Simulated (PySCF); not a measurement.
Exercise with solution: dipole moment from atomic charges

In(F)(OH)2(OH2) (FH₄InO₃), SMILES O.[OH][In]([F])[OH] (of its parts, which are bonded in the computed structure), neutral, multiplicity 1. Atoms are numbered in the order given.

```xyz
9

In     0.1134    -0.1442    -0.1530
F      1.0370     1.4792     0.6018
O      0.8696    -1.9290     0.3357
H      1.5700    -1.8237     0.9961
O     -1.1364     0.2831    -1.6562
H     -1.2088    -0.4484    -2.2851
O     -1.3055     0.8087     1.4335
H     -2.0542     1.2108     0.9646
H     -0.6190     1.5116     1.5035
```
Charge 0, spin multiplicity 1.

Coordinates come from a B3LYP-D3(BJ)/def2-SVP optimisation. The structure was generated by enumeration; whether it is a known compound was not checked. The def2 effective core potentials stand for the cores of In; spin–orbit coupling is left out. Other conformers were not sampled.

Charges (e) from PySCF with HF/def2-TZVP:

```
atom  Mulliken  ESP fit
----  --------  -------
In1      1.511    1.489
F2      -0.671   -0.620
O3      -0.807   -0.896
H4       0.339    0.404
O5      -0.821   -0.923
H6       0.335    0.417
O7      -0.702   -0.762
H8       0.393    0.453
H9       0.421    0.437
```

The dipole moment of the full density is 1.40 D.

**Question.** What dipole moment does each set of point charges give, and which comes closer to that of the density?

**Answer.** 
μ = Σ q r, and 1 e Å = 4.8032 D.
Mulliken: Σ q r = (-0.317, -0.110, 0.032) e Å, |μ| = 1.62 D.
ESP fit: Σ q r = (-0.280, 0.004, 0.078) e Å, |μ| = 1.40 D.
ESP fit comes closer in size. Point charges leave out the atoms' own dipoles (lone pairs, polarised bonds); fits to the potential absorb them, partitions of the density don't.
